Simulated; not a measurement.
Reactions of BClH3NS (`NB(S)Cl`).

Calculated with an electronic-structure code (gas phase, PBE0-D4/def2-TZVP geometries, no zero-point term in ΔE). CBS: MP2 limit from def2 TZ/QZ plus the TZ coupled-cluster correction, frozen cores. This one scheme is used for every species. DFT in def2-TZVPP. Each species was taken in one conformer, which may not be the lowest.

| reaction | r2SCAN-D4 (kJ/mol) |
| --- | --- |
| `NB(S)Cl` + H₂O → `OB(S)Cl` + NH₃ | -19 |
| `NB(S)Cl` + `C=O` → `O=CB(S)Cl` + NH₃ | 111 |
| `NB(S)Cl` + ethane → `CCB(N)S` + HCl | 84 |
| `NB(S)Cl` + silanol → `NB(Cl)O[SiH3]` + H₂S | -56 |
| `NB(S)Cl` + NH₃ → `NB(N)Cl` + H₂S | -32 |
| `NB(S)Cl` + CH₄ → `CB(N)S` + HCl | 86 |

**Question.** Give the CCSD(T)/CBS values in the same order. (Best estimate.)

**Answer.** The calculation gave: -13, 113, 78, -58, -32, 81 kJ/mol.

Largest T1 diagnostic: 0.015, for `C=O`.

Wall times of runs on species here: PBE0-D4/def2-TZVP vibrational analysis (15 runs), 0.8 s to 3.4 min each. They ran on 2 to 4 threads of various AMD EPYC and Arm Neoverse processors (where recorded). Some shared hosts; development build.
